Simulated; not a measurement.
Program: an electronic-structure code.

The input (input.yaml):

```yaml
crystal:
  periodic: [false, false, false]
  atoms:
    - { symbol: F, position_ang: [-0.804448, -0.863617, 0.928797] }
    - { symbol: C, position_ang: [-0.382819, -0.109336, -0.109874] }
    - { symbol: Si, position_ang: [1.196423, 0.854846, -0.300832] }
    - { symbol: Cl, position_ang: [-1.791845, 0.115652, -1.29848] }
    - { symbol: H, position_ang: [1.782689, 0.002454, 0.78039] }
magnetization:
  spin_polarized: true
  initial_magnetization: 1
basis:
  gaussian: { orbitals: STO-3G }
hamiltonian:
  xc: r2scan
  dispersion: d4
neb:
  order_check: false
  images: 5
  f_tol: 0.05
  max_iterations: 8
  initial_path: linear
  final_atoms:
    - { symbol: F, position_ang: [-1.21537432, -1.06703573, 0.93356232] }
    - { symbol: C, position_ang: [-0.39511181, -0.2556577, 0.23548922] }
    - { symbol: Si, position_ang: [1.42877409, -0.08549871, 0.52195551] }
    - { symbol: Cl, position_ang: [-1.31528128, 0.33530559, -1.28466284] }
    - { symbol: H, position_ang: [1.49699332, 1.07288555, -0.40634322] }
  spring: -5.0
```

Launched with:

```bash
$ dft run input.yaml --threads 1 --pin off --max-ram 2048MiB --backend cpu --events-out ev --progress --plain --runs-dir out
```

Task: Does this input run?

Result: The input was rejected before any iteration.

```
Error: invalid value for `neb.spring`: must be finite and > 0; got -5 eV/Å²
```

The r2SCAN-D4/STO-3G path search behind this (5 atoms in its input) lasted 0.03 s of wall time on one thread of Arm Neoverse V1. The host was shared with other jobs. The program was a development build.
